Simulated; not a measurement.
`[OH][GaH][F]` + `C[SeH]` → `C[Se][GaH][F]` + H₂O at 400 K and 1 bar (ligand exchange at a Ga–O bond).

Calculated with an electronic-structure code (gas phase, PBE0-D4/def2-TZVP geometries, no zero-point term in ΔE). CBS: MP2 limit from def2 TZ/QZ plus the TZ coupled-cluster correction, frozen cores. This one scheme is used for every species. For Ga, Se outer-core shells are correlated without core-valence functions, which leaves a few kJ/mol of doubt a bond. Scalar relativity is left out up to krypton. Each species was taken in one conformer, which may not be the lowest.

```
        species  CCSD(T)/CBS energy (Eh)  H − E (kJ/mol)  S (J/(mol·K))
 `[OH][GaH][F]`              -2100.17635            80.2          309.5
       `C[SeH]`              -2441.15625           135.4          284.5
`C[Se][GaH][F]`              -4464.97288           154.9          388.7
            H₂O                -76.37941            69.8          198.6
```

H − E and S are ideal-gas, rigid-rotor, harmonic terms from PBE0-D4/def2-TZVP, for one conformer and one mirror image of each species. 1 Eh = 2625.50 kJ/mol, R = 8.31446 J/(mol·K).

Q: By hand: ΔE, ΔH, ΔS and ΔG.

A: ΔE = (-4464.97288) + (-76.37941) − (-2100.17635) − (-2441.15625) = -0.01969 Eh = -51.7 kJ/mol. Δ(H − E) = 154.9 + 69.8 − 80.2 − 135.4 = 9.1, so ΔH = -42.6 kJ/mol. ΔS = 388.7 + 198.6 − 309.5 − 284.5 = -6.7 J/(mol·K). ΔG = -42.6 − 400 × (-6.7)/1000 = -39.9 kJ/mol.

Q: By hand: the equilibrium constant, and the temperature at which ΔG would vanish if ΔH and ΔS stayed fixed.

A: log₁₀ K = −ΔG/(RT ln 10) = 5.2. ΔG = 0 at ΔH/ΔS = 6358 K, far beyond where these terms or the molecules hold.

The number of gas molecules stays the same, so ΔS is small and ΔH decides. A doubt of 5 kJ/mol in ΔE shifts log₁₀ K by 0.7 here. Other conformers and mirror images would add mixing entropy, several J/(mol·K) or more a flexible species. These are equilibria of isolated gas molecules and say nothing of rates. Largest T1 diagnostic: 0.015 (customary marks: 0.02 for closed shells, 0.045 for open ones).

Wall-clock times of runs on species here (3 to 8 atoms): PBE0-D4/def2-TZVP relaxation (4 runs), 0.8 s to 2 min each; PBE0-D4/def2-TZVP vibrational analysis (4 runs), 0.8 s to 2.2 min each. They ran on 2 to 4 threads (processor not recorded). The program was a development build.
